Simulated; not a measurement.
Th5+, configuration [Hg] 6p5.

All-electron calculation, Dirac Kohn-Sham, PBE, spin-unpolarised, spherical densities, finite nucleus; open shells fill j = l - 1/2 first; Fermi nuclear charge, rms radius 5.7848 fm. Program: a radial shooting solver on a logarithmic mesh with Libxc functionals.

Energy parts (eV):
| part | energy |
|---|---|
| total | -721580.07 |
| kinetic | 872602.87 |
| electron-nucleus | -1847777.79 |
| Hartree | 266053.24 |
| exchange-correlation | -12458.39 |

Orbitals (lengths in bohr, moments of r in powers of bohr):
orbital,occ.,eigenvalue (eV),<r^4>,small-component weight
1s1/2,2,-109712.1,2.205e-07,1.21e-01
2s1/2,2,-20363.01,0.00003025,2.84e-02
2p1/2,2,-19641.03,0.00001738,2.85e-02
2p3/2,4,-16208.46,0.00003171,2.43e-02
3s1/2,2,-5138.347,0.001078,9.71e-03
3p1/2,2,-4806.292,0.0009164,9.67e-03
3p3/2,4,-4020.140,0.001421,8.44e-03
3d3/2,4,-3483.285,0.0009055,8.33e-03
3d5/2,6,-3321.922,0.001028,8.02e-03
4s1/2,2,-1327.086,0.02217,3.49e-03
4p1/2,2,-1177.740,0.02270,3.39e-03
4p3/2,4,-975.1169,0.03395,2.92e-03
4d3/2,4,-734.1943,0.03624,2.71e-03
4d5/2,6,-696.7017,0.04058,2.59e-03
4f5/2,6,-380.7323,0.04562,2.25e-03
4f7/2,8,-371.1720,0.04823,2.20e-03
5s1/2,2,-328.7076,0.4166,1.09e-03
5p1/2,2,-271.7062,0.5070,1.00e-03
5p3/2,4,-225.2017,0.7628,8.43e-04
5d3/2,4,-141.3406,1.334,6.60e-04
5d5/2,6,-134.4580,1.504,6.26e-04
5f5/2,0,-49.0363,9.115,2.94e-04
5f7/2,0,-48.2472,9.694,2.85e-04
6s1/2,2,-90.6672,8.770,2.83e-04
6p1/2,2,-73.4355,12.88,2.36e-04
6p3/2,3,-64.5138,19.04,1.98e-04
7s1/2,0,-37.7852,130.6,8.98e-05

The highest occupied level is 6p3/2 at -64.514 eV. For comparison, the ionisation energy in NIST's Atomic Spectra Database is 69 eV (theoretical). In exact Kohn-Sham theory the highest level is minus the ionisation energy, but local and semilocal functionals leave it too shallow, through self-interaction and a potential that decays too fast; potentials with the right tail come closer. The electron density at the nucleus is 5.217e+06 e/bohr^3.

Beside tabulated values, note that spin-unpolarised runs miss the spin-polarisation part of the exchange energy of open shells.

Time and hardware: the calculation behind this took 0.17 s of wall time on one thread (processor not recorded).
